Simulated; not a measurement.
An input meant for Ga(NCMe)H3 (C₂H₆GaN) (charge 0, singlet; scaled by 1.12; with a point charge).

```yaml
crystal:
  periodic: [false, false, false]
  atoms:
    - {symbol: Ga, position_ang: [-0.000837, 0.002448, -2.776492]}
    - {symbol: N, position_ang: [-0.006337, 0.003592, -0.399218]}
    - {symbol: C, position_ang: [-0.002762, 0.001559, 0.897095]}
    - {symbol: C, position_ang: [0.001539, -0.002615, 2.517470]}
    - {symbol: H, position_ang: [-1.155262, -0.041373, 2.940224]}
    - {symbol: H, position_ang: [0.549147, 1.017795, 2.938554]}
    - {symbol: H, position_ang: [0.614239, -0.987805, 2.932743]}
    - {symbol: H, position_ang: [1.745102, 0.003876, -3.010458]}
    - {symbol: H, position_ang: [-0.873941, 1.512485, -3.021646]}
    - {symbol: H, position_ang: [-0.870876, -1.509961, -3.018272]}
basis:
  gaussian: {orbitals: def2-mTZVP, point_charges: [{charge: 0.50, position_ang: [5.038, -0.751, 0.597]}]}
hamiltonian: {xc: {name: HF}}
correlation: {method: mp2, frozen_orbitals: {Ga: 0}}
scf: {omitted_lower_state_checks: [starts]}
```

```sh
$ dft run in.yaml --threads 4 --pin off --events-out ev --progress --plain --max-ram 3916MiB
```

Shortened log:

```
Functional definition: HF
Error: "frozen_orbitals" has no count for N
```

(1) What is wrong with this run?

Answers

(1) Frozen orbitals are typed for one element alone, and the program wants a count for each (the count typed has to fit that element's core, too). The program refused the input.

The run behind this (10 atoms in its input) lasted 0.05 s of wall time on 4 threads of AMD EPYC 7B13. The host was shared, so the time is rough. The program was a development build.
